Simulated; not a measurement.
Molecule: BH, charge 0, multiplicity 1. 
Geometry from a B3LYP-D3(BJ)/def2-TZVP optimisation:
```xyz
2

B      0.0000     0.0000    -0.2055
H      0.0000     0.0000     1.0276
```

Wanted: vertical ionisation energy (to the doublet state of charge +1; each state is the SCF solution reached for its spin; for the singlet the Hartree-Fock reference is unstable and T1 is 0.014), in eV. Correlated levels leave the core frozen; radicals and triplets are spin-unrestricted; no spin-orbit term is included. No relativistic terms. Basis-set limits of correlation are two-point, X^-3; Hartree-Fock from the larger set. The bracket is a focal-point correction in the basis named.

```json
[
 {"level": "HF/aug-cc-pVDZ", "program": "unnamed code", "vertical ionisation energy (eV)": "8.43"},
 {"level": "HF/def2-TZVPPD", "program": "unnamed code", "vertical ionisation energy (eV)": "8.43"},
 {"level": "HF/aug-cc-pVQZ", "program": "unnamed code", "vertical ionisation energy (eV)": "8.43"},
 {"level": "B3LYP/def2-TZVPD", "program": "unnamed code", "vertical ionisation energy (eV)": "9.70"},
 {"level": "MP2/def2-SVPD", "program": "unnamed code", "vertical ionisation energy (eV)": "9.21"},
 {"level": "MP2/aug-cc-pVTZ", "program": "unnamed code", "vertical ionisation energy (eV)": "___"},
 {"level": "MP2/def2-TZVPPD", "program": "unnamed code", "vertical ionisation energy (eV)": "9.38"},
 {"level": "RI-MP2/aug-cc-pVQZ", "program": "unnamed code", "vertical ionisation energy (eV)": "___"},
 {"level": "RI-MP2/def2-TZVPPD", "program": "unnamed code", "vertical ionisation energy (eV)": "9.38"},
 {"level": "RI-MP2/def2-QZVPPD", "program": "unnamed code", "vertical ionisation energy (eV)": "9.44"},
 {"level": "RI-MP2/CBS(aug-cc-pVTZ,aug-cc-pVQZ)", "program": "unnamed code", "vertical ionisation energy (eV)": "___"},
 {"level": "SCS-MP2/aug-cc-pVDZ", "program": "unnamed code", "vertical ionisation energy (eV)": "9.37"},
 {"level": "CCSD/def2-TZVPPD", "program": "unnamed code", "vertical ionisation energy (eV)": "9.71"},
 {"level": "CCSD/aug-cc-pVQZ", "program": "unnamed code", "vertical ionisation energy (eV)": "9.74"},
 {"level": "CCSD/CBS(aug-cc-pVTZ,aug-cc-pVQZ)", "program": "unnamed code", "vertical ionisation energy (eV)": "9.75"},
 {"level": "CCSD/CBS(def2-TZVPPD,def2-QZVPPD)", "program": "unnamed code", "vertical ionisation energy (eV)": "9.75"},
 {"level": "CCSD(T)/aug-cc-pVTZ", "program": "unnamed code", "vertical ionisation energy (eV)": "___"},
 {"level": "RI-MP2/CBS(aug-cc-pVTZ,aug-cc-pVQZ)+[CCSD(T)-MP2]/aug-cc-pVTZ", "program": "unnamed code", "vertical ionisation energy (eV)": "___"},
 {"level": "RI-MP2/CBS(def2-TZVPPD,def2-QZVPPD)+[CCSD(T)-MP2]/def2-QZVPPD", "program": "unnamed code", "vertical ionisation energy (eV)": "9.81"},
 {"level": "CCSD(T)/CBS(def2-TZVPPD,def2-QZVPPD)", "program": "unnamed code", "vertical ionisation energy (eV)": "9.79"},
 {"level": "CCSD(T)/CBS(aug-cc-pVTZ,aug-cc-pVQZ)", "program": "unnamed code", "vertical ionisation energy (eV)": "9.79"}
]
```

What belongs in the gaps?


- MP2/aug-cc-pVTZ, vertical ionisation energy (eV): 9.41
- RI-MP2/aug-cc-pVQZ, vertical ionisation energy (eV): 9.45
- RI-MP2/CBS(aug-cc-pVTZ,aug-cc-pVQZ), vertical ionisation energy (eV): 9.48
- CCSD(T)/aug-cc-pVTZ, vertical ionisation energy (eV): 9.76
- RI-MP2/CBS(aug-cc-pVTZ,aug-cc-pVQZ)+[CCSD(T)-MP2]/aug-cc-pVTZ, vertical ionisation energy (eV): 9.83
